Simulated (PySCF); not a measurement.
Substituent chemical shifts

Parent skeleton `[SiH3:1][O:2][GeH3:3]`; one hydrogen on atom 1 is replaced by X. Hydrogens on one atom are averaged.

[PySCF 2.14: geometry: PBE0-D3(BJ)/def2-SVP; NMR shieldings at PBE0/pcSseg-1/GIAO; one averaged value for each set of equivalent atoms; single conformer; no solvent model; non-relativistic]

Referencing at the same level of theory: ²⁹Si (σ = 351.99 ppm) and ¹H (σ = 31.27 ppm) against TMS; H2O for ¹⁷O (σ = 334.56 ppm); ⁷³Ge (σ = 1330.28 ppm) vs GeMe4.

Parent (X = H): Si1 -31.4, O2 -17.7, Ge3 -70.8, H(Si1) 5.01, H(Ge3) 5.15 ppm. Effects are Δδ = δ(X) − δ(H), positive for deshielding.

(1) Give Δδ (ppm) for X = CCl3, allyl, CH=NMe, Ph.

(2) Which position responds most, and to which substituents?

Answers

(1) 
```
     X                      SMILES    Si1     O2    Ge3  H(Si1)  H(Ge3)
  CCl3  ClC(Cl)(Cl)[SiH2][O][GeH3]   +6.4  +24.7   -4.2   -0.27   +0.21
 allyl         C=CC[SiH2][O][GeH3]  +22.8  +16.9   -7.2   -0.05   +0.00
CH=NMe       C/N=C\[SiH2][O][GeH3]   -6.4   +1.8   -9.2   +0.49   +0.11
    Ph     [GeH3][O][SiH2]c1ccccc1   +3.2   +3.3  -10.0   +0.54   +0.40
```

(2) Si1: from -6.4 ppm with CH=NMe to +22.8 ppm with allyl.

Experimental scales use liquid or dissolved standards, which lie at an offset from isolated H2O (liquid H2O: subtract about 36 ppm).

Timing: 5 timed runs behind this (PBE0/pcSseg-1 NMR shielding; inputs of 9 to 19 atoms) took 12 to 75 s of wall time each (median 26 s), on one thread of various AMD EPYC and Arm Neoverse processors. The hosts were shared with other jobs, which can slow a run.
